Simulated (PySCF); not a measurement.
(HMg-mu-Me)2, C₂H₈Mg₂.
Bonds: Mg1–C3, Mg1–C6, C3–Mg4, Mg4–C6. Hydrogens: H2 on Mg1; H7, H8, H9 on C3; H5 on Mg4; H10, H11, H12 on C6.

Computed, not measured: PySCF 2.14.0, density-fitted response routines, TDDFT CAM-B3LYP/def2-SVPD, vertical, gas phase, core orbitals frozen in the response. Geometry: PBE0-D3(BJ)/def2-SVP; no solvent, vibrations or thermal averaging.

Computed states:

```
state  E (eV)       f
   S1    5.39  0.0003
   S2    5.59   0.102
   S3    5.77  0.0004
   S4    6.25   0.129
   S5    6.51  0.0003
   S6    6.55  0.0009
   S7    6.73  0.0027
   S8    6.74   0.294
   S9    6.76  0.0008
  S10    6.79   0.212
```

Broadening: Gaussians 0.3 eV wide at half height, area fixed by f = 4.319×10⁻⁹ ∫ε dν̃. The width is an assumption, not a result. The curve ends short of the highest state used, and states not computed would add to its high-energy end.

**Question.** Give the broadened spectrum and its maxima.

**Answer.** 
(λ (nm), ε (L mol⁻¹ cm⁻¹)): (200.2, 10510), (201.2, 9163), (202.1, 7721), (203.0, 6226), (203.9, 4813), (204.8, 3574), (205.8, 2465), (206.7, 1720), (207.6, 1206), (208.5, 899), (209.5, 777), (210.4, 847), (211.3, 1082), (212.2, 1481), (213.1, 2045), (214.1, 2858), (215.0, 3737), (215.9, 4718), (216.8, 5748), (217.7, 6758), (218.7, 7767), (219.6, 8491), (220.5, 8978), (221.4, 9188), (222.4, 9083), (223.3, 8700), (224.2, 8085), (225.1, 7295), (226.0, 6397), (227.0, 5349), (227.9, 4425), (228.8, 3566), (229.7, 2800), (230.6, 2146), (231.6, 1552), (232.5, 1131), (233.4, 806), (234.3, 563), (235.3, 369), (236.2, 247), (237.1, 163), (238.0, 105), (238.9, 67), (239.9, 40), (240.8, 25), (241.7, 15), (242.6, 9), (243.5, 6), (244.5, 3), (245.4, 2), (246.3, 1), (247.2, 1), (248.2, 0), (249.1, 0), (250.0, 0), (250.9, 0)

Maxima: 222 nm (5.60 eV), ε about 9200, made up of S2 (100%) (ε in L mol⁻¹ cm⁻¹; maxima over ε = 5, shares over 10%). At its high-energy end, 6.19 eV, the curve is still rising (ε about 10000, from S4).

**Question.** On this curve, what absorbance would a 10⁻³ mol/L sample give at 222 nm over a 1 cm path?

**Answer.** 222 nm is 5.585 eV, where ε is about 9200 L mol⁻¹ cm⁻¹, so A = ε c l ≈ 9.2 (Beer–Lambert, with the gas-phase spectrum and the assumed width).

**Question.** What would ε be at 5.60 eV, the highest of these maxima, with half the width (0.15 eV)?

**Answer.** About 18300 L mol⁻¹ cm⁻¹ against 9200, a factor of about 1.99; a lone state at its own centre would give exactly 2.

**Question.** Coming from long wavelengths, where does ε first pass 100 L mol⁻¹ cm⁻¹?

**Answer.** At about 238 nm (5.21 eV), 0.18 eV below S1.

Cost: the TDDFT CAM-B3LYP/def2-SVPD run behind this (12 atoms in its input) took 16 s (wall time) on one thread (processor not recorded).
